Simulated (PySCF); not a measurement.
Shifts of the heteroatoms

Bonds (- single, = double, # triple, : aromatic): C1-O2, O2-Si3, Si3-O4, O4-C5, Si3-C6, C6:C7, C7:C8, C8:C9, C9:O10, O10:C6. C1 carries H11, H12, H13; Si3 carries H14; C5 carries H15, H16, H17; C7 carries H18; C8 carries H19; C9 carries H20.

PySCF 2.14.0 with density-fitted response routines calculation with NMR shieldings at PBE0/pcSseg-1/GIAO and coordinates at the GFN2-xTB level; rapidly exchanging positions averaged, no relativistic terms, in vacuum, single conformer.

Question: Where does ²⁹Si resonate?

Answer: 
```csv
atoms,environment,σ (ppm),δ (ppm)
Si3,"silicon bonded to C, 2 O, H",396.5,-45.9
```

Shieldings were converted by a linear fit to measured shifts: ²⁹Si (scatter 8.9 ppm rms, 25.8 ppm with the 6 outliers that the fit left out vs TMS, solution or neat liquid). Occasional misses reach two or three times the rms, and more in compound classes unlike the fitted ones.

On a 600 MHz spectrometer ²⁹Si resonates near 119.2 MHz, so 1 ppm is 119.2 Hz.

Question: Predict the ¹⁷O NMR data.

Answer: 
```json
{"atoms": "O10", "environment": "aromatic ring oxygen", "σ (ppm)": "23.1", "δ (ppm)": "245.6"}
{"atoms": "O2/O4", "environment": "oxygen bonded to C, Si", "σ (ppm)": "314.3", "δ (ppm)": "-19.6"}
```

Shieldings were converted by a linear fit to measured shifts: ¹⁷O (scatter 10.7 ppm rms, 12.2 ppm with the 3 outliers that the fit left out vs liquid water, solution or neat liquid). Occasional misses reach two or three times the rms, and more in compound classes unlike the fitted ones.

On a 300 MHz spectrometer ¹⁷O resonates near 40.7 MHz, so 1 ppm is 40.7 Hz.

Timing: the PBE0/pcSseg-1 NMR shielding run behind this (20 atoms in its input) took 54 s (wall time) on one thread of Arm Neoverse V1, with a peak memory of 1.1 GiB. The host was shared with other jobs.
